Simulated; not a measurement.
Species: Md. Configuration: [Rn] 5f12 7s2 7p1 (not the ground configuration). Method: Dirac Kohn-Sham, PBE, spin-unpolarised, spherical densities, finite nucleus; open shells are shared between the two j in proportion to 2j + 1; Fermi nuclear charge, rms radius 5.89 fm (estimated from 0.836 A^(1/3) + 0.57 fm); computed with a radial shooting solver on a logarithmic mesh with Libxc functionals.

Radial electron density D(r) = 4 pi r^2 rho(r):

```
   r/bohr * D(r) (the largest magnitude, 196, reaches the edge; | marks zero)
 0.001596 |                 *
 0.002233 |                        *
 0.003125 |                                *
 0.004373 |                                        *
 0.006071 |                                             *
 0.008496 |                                             *
  0.01189 |                                         *
  0.01664 |                                       *
  0.02309 |                                             *
  0.03232 |                                                      *
  0.04522 |                                                    *
  0.06328 |                                             *
  0.08855 |                                                    *
   0.1229 |                                                   *
    0.172 |                                    *
   0.2407 |                                         *
   0.3368 |                             *
   0.4676 |               *
   0.6543 |             *
   0.9156 |        *
    1.281 |    *
    1.793 | *
    2.489 |*
    3.483 *
    4.873 *
    6.819 *
    9.467 *
    13.25 *
```

D(r) has 4 maxima, at r = 0.00730, 0.0364, 0.104, 0.251 bohr, and minima at 0.0157, 0.0643, 0.180 bohr, inside which lie 2.13, 10.76, 30.25 electrons.

Time and hardware: the run behind this took 0.39 s of wall time on one thread of Intel Xeon Platinum 8259CL. The host was shared with other jobs, which can slow a run.
